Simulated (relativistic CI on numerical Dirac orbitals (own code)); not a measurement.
# Slater and spin-orbit integrals, Cm LXXIII

Computed by Dirac-Coulomb-Breit CI, separate exchange-only KLI orbitals for each configuration, model QED, unscaled Slater integrals (own radial code, finite nucleus).

Slater integrals F^k, G^k are unscaled and averaged over j, outside the closed core [Ne]; ζ comes from projecting the Hamiltonian with its Breit term on Σ l·s of the shell.

- 3s²3p⁶3d⁶: F^2(3d,3d) = 824960, F^4(3d,3d) = 532860, ζ(3d) = 778020 cm⁻¹; <r>(3d) = 0.1237, <r^2>(3d) = 0.01774 (bohr units).
- 3s²3p⁵3d⁷: ζ(3p) = 6.4327e+06, F^2(3d,3d) = 824220, F^4(3d,3d) = 532360, F^2(3p,3d) = 717870, G^1(3p,3d) = 764180, G^3(3p,3d) = 508590, ζ(3d) = 773870 cm⁻¹; <r>(3p) = 0.1358, <r^2>(3p) = 0.02153, <r>(3d) = 0.1238, <r^2>(3d) = 0.01777 (bohr units).
- 3s²3p⁴3d⁸: F^2(3p,3p) = 705710, ζ(3p) = 6.4318e+06, F^2(3d,3d) = 823460, F^4(3d,3d) = 531840, F^2(3p,3d) = 717540, G^1(3p,3d) = 764240, G^3(3p,3d) = 508510, ζ(3d) = 769740 cm⁻¹; <r>(3p) = 0.1359, <r^2>(3p) = 0.02155, <r>(3d) = 0.1239, <r^2>(3d) = 0.0178 (bohr units).

Q: Give the Racah parameters of the d shell in 3s²3p⁶3d⁶.

A: B = F²/49 − 5F⁴/441 = 10794 cm⁻¹ and C = 35F⁴/441 = 42291 cm⁻¹.

Averages of the first 10 configurations, taken without configuration mixing, which lowers the lowest level and can move excited configurations by several eV; other configurations of the list can lie among them:

| Configuration | Parity | States | Average energy above the lowest level (eV) |
| --- | --- | --- | --- |
| 3s²3p⁶3d⁶ | even | 210 | 399.4 |
| 3s²3p⁵3d⁷ | odd | 720 | 1431.3 |
| 3s²3p⁴3d⁸ | even | 675 | 2474.9 |
| 3s3p⁶3d⁷ | even | 240 | 2589.1 |
| 3p⁶3d⁸ | even | 45 | 4794.6 |
| 3s3p⁵3d⁸ | odd | 540 | 3618.7 |
| 3s²3p⁶3d⁵4s | even | 504 | 3734.5 |
| 3s²3p⁶3d⁵4p | odd | 1512 | 4177.9 |
| 3s²3p⁴3d⁷4s | even | 3600 | 5784.4 |
| 3s²3p⁶3d⁵4d | even | 2520 | 4580.2 |

Time and hardware: the calculation behind this took 2.9 s of wall time on one thread (processor not recorded).
